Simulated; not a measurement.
## Nudged elastic band run: AlBH$_{5}$NO

Input:

```yaml
crystal:
  periodic: [false, false, false]
  atoms:
    - { symbol: B, position_ang: [-1.037351, 0.850037, -1.410187] }
    - { symbol: Al, position_ang: [-0.079199, 0.027833, 0.285885] }
    - { symbol: "N", position_ang: [1.379196, -0.970428, 0.192619] }
    - { symbol: O, position_ang: [-0.774822, 0.366246, 1.79722] }
    - { symbol: H, position_ang: [-1.901419, 0.273929, -2.016608] }
    - { symbol: H, position_ang: [-0.771711, 1.93952, -1.844671] }
    - { symbol: H, position_ang: [1.867251, -1.373233, 0.976223] }
    - { symbol: H, position_ang: [1.85238, -1.224577, -0.659135] }
    - { symbol: H, position_ang: [-0.534336, 0.110674, 2.678663] }
basis:
  gaussian: { orbitals: def2-SVP }
hamiltonian:
  xc: { name: BHLYP }
  dispersion: d4
neb:
  order_check: false
  images: 9
  f_tol: 0.05
  max_iterations: 56
  final_atoms:
    - { symbol: B, position_ang: [-1.03632249, 0.85078721, -1.41014061] }
    - { symbol: Al, position_ang: [-0.08120222, 0.02786711, 0.28698686] }
    - { symbol: "N", position_ang: [1.37877867, -0.96779125, 0.19289981] }
    - { symbol: O, position_ang: [-0.77887976, 0.36119495, 1.79819226] }
    - { symbol: H, position_ang: [-1.90690241, 0.2786946, -2.01063842] }
    - { symbol: H, position_ang: [-0.76190121, 1.93515368, -1.85209098] }
    - { symbol: H, position_ang: [1.85679911, -1.21357375, -0.65856787] }
    - { symbol: H, position_ang: [1.86288685, -1.37750225, 0.97533243] }
    - { symbol: H, position_ang: [-0.53326754, 0.1051707, 2.67803552] }
  initial_path:
    images:
      - { positions_ang: [[-1.037351, 0.850037, -1.410187], [-0.079199, 0.027833, 0.285885], [1.379196, -0.970428, 0.192619], [-0.774822, 0.366246, 1.79722], [-1.901419, 0.273929, -2.016608], [-0.771711, 1.93952, -1.844671], [1.867251, -1.373233, 0.976223], [1.85238, -1.224577, -0.659135], [-0.534336, 0.110674, 2.678663]] }
      - { positions_ang: [[-1.04351605, 0.83600135, -1.3944139], [-0.066186, 0.03131681, 0.28671786], [1.36941323, -1.00173935, 0.17484023], [-0.70320187, 0.40256901, 1.80024314], [-1.69166506, 0.30404531, -2.09930618], [-1.00282517, 1.8668039, -1.72204334], [1.74084018, -1.52565096, 0.80105039], [1.94388196, -1.16165405, -0.53148811], [-0.54675222, 0.248309, 2.68440891]] }
      - { positions_ang: [[-1.0496811, 0.82196569, -1.3786408], [-0.05317299, 0.03480062, 0.28755072], [1.35963046, -1.03305071, 0.15706147], [-0.63158174, 0.43889202, 1.80326628], [-1.48191112, 0.33416162, -2.18200437], [-1.23393934, 1.79408779, -1.59941568], [1.61442936, -1.67806891, 0.62587778], [2.03538392, -1.0987311, -0.40384122], [-0.55916844, 0.38594399, 2.69015482]] }
      - { positions_ang: [[-1.05584615, 0.80793004, -1.36286771], [-0.04015999, 0.03828443, 0.28838358], [1.34984769, -1.06436206, 0.1392827], [-0.55996161, 0.47521502, 1.80628942], [-1.27215718, 0.36427792, -2.26470255], [-1.46505351, 1.72137169, -1.47678801], [1.48801854, -1.83048687, 0.45070517], [2.12688588, -1.03580815, -0.27619433], [-0.57158466, 0.52357899, 2.69590073]] }
      - { positions_ang: [[-1.0620112, 0.79389438, -1.34709461], [-0.02714698, 0.04176824, 0.28921644], [1.34006492, -1.09567342, 0.12150394], [-0.48834148, 0.51153803, 1.80931255], [-1.06240325, 0.39439423, -2.34740073], [-1.69616768, 1.64865558, -1.35416035], [1.36160772, -1.98290482, 0.27553256], [2.21838783, -0.97288521, -0.14854745], [-0.58400089, 0.66121398, 2.70164664]] }
      - { positions_ang: [[-1.06817625, 0.77985873, -1.33132151], [-0.01413398, 0.04525205, 0.2900493], [1.33028216, -1.12698477, 0.10372517], [-0.41672134, 0.54786104, 1.81233569], [-0.85264931, 0.42451054, -2.43009892], [-1.92728185, 1.57593948, -1.23153269], [1.2351969, -2.13532278, 0.10035995], [2.30988979, -0.90996226, -0.02090056], [-0.59641711, 0.79884898, 2.70739255]] }
      - { positions_ang: [[-1.0618055, 0.79404443, -1.34708533], [-0.02754763, 0.04177506, 0.28943681], [1.33998146, -1.09514607, 0.1215601], [-0.48915303, 0.51052782, 1.80950701], [-1.06349993, 0.39534735, -2.34620682], [-1.69420572, 1.64778232, -1.35564435], [1.35951734, -1.95097297, -0.05142561], [2.2204892, -1.00347026, 0.17834604], [-0.58378719, 0.66011332, 2.70152115]] }
      - { positions_ang: [[-1.05543475, 0.80823012, -1.36284915], [-0.04096128, 0.03829807, 0.28882433], [1.34968076, -1.06330736, 0.13939503], [-0.56158471, 0.4731946, 1.80667832], [-1.27435055, 0.36618416, -2.26231472], [-1.46112959, 1.71962516, -1.47975601], [1.48383778, -1.76662317, -0.20321118], [2.13108861, -1.09697826, 0.37759264], [-0.57115728, 0.52137766, 2.69564974]] }
      - { positions_ang: [[-1.049064, 0.82241582, -1.37861297], [-0.05437492, 0.03482109, 0.28821184], [1.35938007, -1.03146866, 0.15722995], [-0.63401639, 0.43586138, 1.80384963], [-1.48520117, 0.33702098, -2.17842262], [-1.22805346, 1.791468, -1.60386766], [1.60815822, -1.58227336, -0.35499674], [2.04168802, -1.19048625, 0.57683924], [-0.55852737, 0.38264201, 2.68977834]] }
      - { positions_ang: [[-1.04269324, 0.83660152, -1.39437679], [-0.06778857, 0.0313441, 0.28759935], [1.36907937, -0.99962995, 0.17506488], [-0.70644808, 0.39852816, 1.80102094], [-1.69605179, 0.30785779, -2.09453052], [-0.99497734, 1.86331084, -1.72797932], [1.73247866, -1.39792356, -0.50678231], [1.95228743, -1.28399425, 0.77608583], [-0.54589745, 0.24390635, 2.68390693]] }
      - { positions_ang: [[-1.03632249, 0.85078721, -1.41014061], [-0.08120222, 0.02786711, 0.28698686], [1.37877867, -0.96779125, 0.19289981], [-0.77887976, 0.36119495, 1.79819226], [-1.90690241, 0.2786946, -2.01063842], [-0.76190121, 1.93515368, -1.85209098], [1.85679911, -1.21357375, -0.65856787], [1.86288685, -1.37750225, 0.97533243], [-0.53326754, 0.1051707, 2.67803552]] }
```

Command:

```bash
$ dft run input.yaml --threads 1 --pin off --max-ram 2048MiB --backend cpu --events-out ev --progress --plain --runs-dir out
```

Output, in part (warnings, iteration lines, the closing report on the highest movable image, with atoms numbered from 0):

```
NEB end point (image 0): max|allowed force component| = 1.451e-2 eV/Å (the criterion of neb.relax_end_points is 1.000e-2)
NEB end point (image 10): max|allowed force component| = 5.090e-3 eV/Å (the criterion of neb.relax_end_points is 1.000e-2)
NEB iter   1: max|band force component| = 1.877e1 eV/Å  barrier→ = 5.4290 eV  barrier← = 5.4290 eV  Δτ_max = 0.1982 Å  (290 SCF iters)
NEB iter   2: max|band force component| = 1.815e0 eV/Å  barrier→ = 0.6874 eV  barrier← = 0.6874 eV  Δτ_max = 0.1803 Å  (275 SCF iters)
NEB iter   3: max|band force component| = 8.160e-1 eV/Å  barrier→ = 0.5143 eV  barrier← = 0.5143 eV  Δτ_max = 0.1955 Å  (279 SCF iters)
NEB iter   4: max|band force component| = 7.130e-1 eV/Å  barrier→ = 0.5111 eV  barrier← = 0.5111 eV  Δτ_max = 0.0773 Å  (280 SCF iters)
NEB iter   5: max|band force component| = 2.500e-1 eV/Å  barrier→ = 0.5039 eV  barrier← = 0.5039 eV  CI = image 5  Δτ_max = 0.0491 Å  (276 SCF iters)
NEB iter   6: max|band force component| = 1.823e-1 eV/Å  barrier→ = 0.4983 eV  barrier← = 0.4983 eV  CI = image 5  Δτ_max = 0.0952 Å  (264 SCF iters)
NEB iter   7: max|band force component| = 1.885e-1 eV/Å  barrier→ = 0.4893 eV  barrier← = 0.4893 eV  CI = image 5  Δτ_max = 0.0483 Å  (274 SCF iters)
NEB iter   8: max|band force component| = 2.137e-1 eV/Å  barrier→ = 0.4811 eV  barrier← = 0.4811 eV  CI = image 5  Δτ_max = 0.0239 Å  (277 SCF iters)
NEB iter   9: max|band force component| = 1.822e-1 eV/Å  barrier→ = 0.4767 eV  barrier← = 0.4767 eV  CI = image 5  Δτ_max = 0.0477 Å  (274 SCF iters)
NEB iter  10: max|band force component| = 1.979e-1 eV/Å  barrier→ = 0.4670 eV  barrier← = 0.4670 eV  CI = image 5  Δτ_max = 0.0967 Å  (274 SCF iters)
NEB iter  11: max|band force component| = 2.230e-1 eV/Å  barrier→ = 0.4481 eV  barrier← = 0.4481 eV  CI = image 5  Δτ_max = 0.0967 Å  (264 SCF iters)
NEB iter  12: max|band force component| = 8.537e-1 eV/Å  barrier→ = 0.4279 eV  barrier← = 0.4279 eV  CI = image 5  Δτ_max = 0.0480 Å  (271 SCF iters)
NEB iter  13: max|band force component| = 3.584e-1 eV/Å  barrier→ = 0.4181 eV  barrier← = 0.4181 eV  CI = image 5  Δτ_max = 0.0951 Å  (274 SCF iters)
NEB iter  14: max|band force component| = 2.553e-1 eV/Å  barrier→ = 0.3961 eV  barrier← = 0.3961 eV  CI = image 5  Δτ_max = 0.1894 Å  (267 SCF iters)
NEB iter  15: max|band force component| = 2.643e-1 eV/Å  barrier→ = 0.3558 eV  barrier← = 0.3558 eV  CI = image 5  Δτ_max = 0.1893 Å  (265 SCF iters)
NEB iter  16: max|band force component| = 4.104e-1 eV/Å  barrier→ = 0.3173 eV  barrier← = 0.3174 eV  CI = image 5  Δτ_max = 0.0953 Å  (264 SCF iters)
NEB iter  17: max|band force component| = 2.575e-1 eV/Å  barrier→ = 0.3021 eV  barrier← = 0.3021 eV  CI = image 5  Δτ_max = 0.1894 Å  (269 SCF iters)
NEB iter  18: max|band force component| = 2.488e-1 eV/Å  barrier→ = 0.2776 eV  barrier← = 0.2776 eV  CI = image 5  Δτ_max = 0.0963 Å  (272 SCF iters)
NEB iter  19: max|band force component| = 7.016e-1 eV/Å  barrier→ = 0.2702 eV  barrier← = 0.2702 eV  CI = image 5  Δτ_max = 0.0477 Å  (276 SCF iters)
NEB iter  20: max|band force component| = 2.603e-1 eV/Å  barrier→ = 0.2658 eV  barrier← = 0.2658 eV  CI = image 5  Δτ_max = 0.0955 Å  (280 SCF iters)
NEB iter  21: max|band force component| = 1.842e-1 eV/Å  barrier→ = 0.2608 eV  barrier← = 0.2608 eV  CI = image 5  Δτ_max = 0.1892 Å  (277 SCF iters)
NEB iter  22: max|band force component| = 1.580e-1 eV/Å  barrier→ = 0.2552 eV  barrier← = 0.2552 eV  CI = image 5  Δτ_max = 0.1094 Å  (273 SCF iters)
NEB iter  23: max|band force component| = 1.272e-1 eV/Å  barrier→ = 0.2505 eV  barrier← = 0.2505 eV  CI = image 5  Δτ_max = 0.2000 Å  (267 SCF iters)
NEB iter  24: max|band force component| = 1.117e0 eV/Å  barrier→ = 0.2470 eV  barrier← = 0.2470 eV  CI = image 5  Δτ_max = 0.0966 Å  (269 SCF iters)
NEB iter  25: max|band force component| = 3.670e-1 eV/Å  barrier→ = 0.2452 eV  barrier← = 0.2452 eV  CI = image 5  Δτ_max = 0.0774 Å  (259 SCF iters)
NEB iter  26: max|band force component| = 1.772e-1 eV/Å  barrier→ = 0.2445 eV  barrier← = 0.2445 eV  CI = image 5  Δτ_max = 0.1740 Å  (275 SCF iters)
NEB iter  27: max|band force component| = 1.023e0 eV/Å  barrier→ = 0.2444 eV  barrier← = 0.2444 eV  CI = image 5  Δτ_max = 0.0938 Å  (249 SCF iters)
NEB iter  28: max|band force component| = 1.437e-1 eV/Å  barrier→ = 0.2445 eV  barrier← = 0.2445 eV  CI = image 5  Δτ_max = 0.1941 Å  (246 SCF iters)
NEB iter  29: max|band force component| = 4.260e-1 eV/Å  barrier→ = 0.2443 eV  barrier← = 0.2444 eV  CI = image 5  Δτ_max = 0.0936 Å  (252 SCF iters)
NEB iter  30: max|band force component| = 5.021e-2 eV/Å  barrier→ = 0.2443 eV  barrier← = 0.2443 eV  CI = image 5  Δτ_max = 0.0688 Å  (236 SCF iters)
NEB iter  31: max|band force component| = 6.962e-2 eV/Å  barrier→ = 0.2443 eV  barrier← = 0.2443 eV  CI = image 5  Δτ_max = 0.0068 Å  (214 SCF iters)
NEB iter  32: max|band force component| = 2.407e-2 eV/Å  barrier→ = 0.2443 eV  barrier← = 0.2443 eV  CI = image 5  Δτ_max = 0.0000 Å  (444 SCF iters)
Total energy: -10885.24256163 eV, -400.0252858575 hartree
Atom 0 at    -1.090953     0.804372    -1.391141 Å, force     0.000045     0.000084     0.000312 eV/Å
Atom 1 at    -0.082193     0.040474     0.291073 Å, force    -0.000993    -0.000058     0.000140 eV/Å
Atom 2 at     1.399659    -0.953539     0.187299 Å, force     0.001744     0.001803     0.000383 eV/Å
Atom 3 at    -0.769840     0.430371     1.795844 Å, force     0.000721    -0.000474    -0.000247 eV/Å
Atom 4 at    -1.960418     0.200552    -1.962953 Å, force     0.000251    -0.000066    -0.000268 eV/Å
Atom 5 at    -0.829417     1.871276    -1.881939 Å, force    -0.000321    -0.000035    -0.000079 eV/Å
Atom 6 at     1.427429    -1.958416     0.124230 Å, force    -0.000808    -0.000564    -0.000156 eV/Å
Atom 7 at     2.342404    -0.598786     0.192004 Å, force    -0.000290    -0.000958    -0.000171 eV/Å
Atom 8 at    -0.436682     0.163696     2.645592 Å, force    -0.000348     0.000268     0.000085 eV/Å
Dipole moment:     0.374302    -0.257224     0.096426 e Å
```

The forces met the threshold. A vibrational analysis at the climbing image gives one clearly imaginary mode, 329i cm⁻¹: a first-order saddle point.

Final band (atoms are numbered from 1 in the order of the input):

```csv
image,path coordinate (Å),energy (kcal/mol),dihedral O4–Al2–N3–H8 (°)
0,0.00,0.0,180
1,0.38,0.2,-170
2,0.77,1.2,-153
3,1.15,3.0,-133
4,1.53,4.9,-112
5,1.92,5.6,-90
6,2.29,4.9,-69
7,2.67,3.1,-49
8,3.04,1.3,-30
9,3.42,0.2,-13
10,3.79,0.0,0
```

The run took 12 min on 1 thread of Intel(R) Xeon(R) Platinum 8488C (Sapphire Rapids) (shared host), peak memory 0.17 GiB.
